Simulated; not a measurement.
`O=C(O)C(F)(F)F` + H₂O → `OC(F)(F)F` + `O=CO` at 298.15 K and 1 bar (formal hydrolysis of a C–C bond).

Isolated molecules relaxed with PBE0-D4/def2-TZVP; ΔE leaves out vibrations. CBS: MP2 limit from def2 TZ/QZ plus the TZ coupled-cluster correction, frozen cores. This one scheme is used for every species. One conformer a species, not always the lowest.

| species | CCSD(T)/CBS energy (Eh) | H − E (kJ/mol) | S (J/(mol·K)) |
| --- | --- | --- | --- |
| `O=C(O)C(F)(F)F` | -526.42912 | 122.4 | 338.3 |
| H₂O | -76.37941 | 66.4 | 188.7 |
| `OC(F)(F)F` | -413.21409 | 90.7 | 289.8 |
| `O=CO` | -189.60296 | 100.2 | 248.1 |

H − E and S are ideal-gas, rigid-rotor, harmonic terms from PBE0-D4/def2-TZVP, for one conformer and one mirror image of each species. 1 Eh = 2625.50 kJ/mol, R = 8.31446 J/(mol·K).

**Question.** By hand: ΔE, ΔH, ΔS and ΔG.

**Answer.** ΔE = (-413.21409) + (-189.60296) − (-526.42912) − (-76.37941) = -0.00852 Eh = -22.4 kJ/mol. Δ(H − E) = 90.7 + 100.2 − 122.4 − 66.4 = 2.1, so ΔH = -20.3 kJ/mol. ΔS = 289.8 + 248.1 − 338.3 − 188.7 = 10.9 J/(mol·K). ΔG = -20.3 − 298.15 × (10.9)/1000 = -23.5 kJ/mol.

**Question.** By hand: the equilibrium constant, and the temperature at which ΔG would vanish if ΔH and ΔS stayed fixed.

**Answer.** log₁₀ K = −ΔG/(RT ln 10) = 4.1. ΔH and −TΔS have one sign here, so there is no such temperature.

The number of gas molecules stays the same, so ΔS is small and ΔH decides. A doubt of 5 kJ/mol in ΔE shifts log₁₀ K by 0.9 here. Other conformers and mirror images would add mixing entropy, several J/(mol·K) or more a flexible species. Modes under 60 cm⁻¹, often nearly free rotors, make the harmonic entropy too high. These are equilibria of isolated gas molecules and say nothing of rates. Largest T1 diagnostic: 0.016 (customary marks: 0.02 for closed shells, 0.045 for open ones).

ΔS is within the doubt of such terms, so its sign, and with it that verdict, could turn.

Wall-clock times of runs on species here (3 to 8 atoms): PBE0-D4/def2-TZVP relaxation (4 runs), 0.8 to 32 s each; PBE0-D4/def2-TZVP vibrational analysis (4 runs), 0.8 to 99 s each. They ran on 2 to 4 threads of AMD EPYC or Arm Neoverse V2 (where recorded). Some hosts were shared, and the program was a development build.
